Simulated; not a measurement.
Question: Neutral radium, [Rn] 7s2. Calculated with a radial shooting solver on a logarithmic mesh with Libxc functionals: non-relativistic Kohn-Sham, PBE, spin-polarised, spherical densities, point nucleus. Every spin shell is full or empty, so the densities are truly spherical. Functionals are evaluated on that one density, not self-consistently. Rank these exchange functionals by their error against the exact value of the orbitals, and give that value: LDA, B88, PBE, revPBE, PW91, PW86, B86b, G96, APBE, TPSS, TASK, MVS.

Answer: Exact: -401.304 hartree. From best to worst, with 100 (|E| - |E exact|)/|E exact| (equal figures are ties): PW91 0.00, B88 +0.02, MVS +0.02, B86b -0.05, APBE +0.19, revPBE -0.30, PBE -0.38, G96 +0.43, PW86 -0.46, TPSS -0.49, TASK -1.80, LDA -3.69.

The calculation behind this took 0.29 s (wall time) on one thread of Arm Neoverse V2. The host was shared, so the time is rough.
